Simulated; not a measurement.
Harmonic frequencies (cm⁻¹) at PBE0-D4/def2-TZVP from the program: 40, 139, 162, 218, 355, 488, 489, 654, 696, 741, 808, 832, 880, 895, 945, 953, 1204, 1279, 1446, 1449, 2225, 2231, 2589, 2691, 3053, 3138, 3144.

Each molecule was computed in one conformer, which needn't be the lowest.

(1) Which molecule is it?
A. `B[SiH2]CS`
B. `BC[SiH2]S`
C. `BS[SiH2]C`
D. `CB[SiH2]S`

Answers

(1) C.

Wall-clock times of runs on species here: PBE0-D4/def2-TZVP vibrational analysis (4 runs), 2.4 to 3.8 min each. They ran on 2 threads of various Arm Neoverse and Intel Xeon processors. Shared hosts; development build.
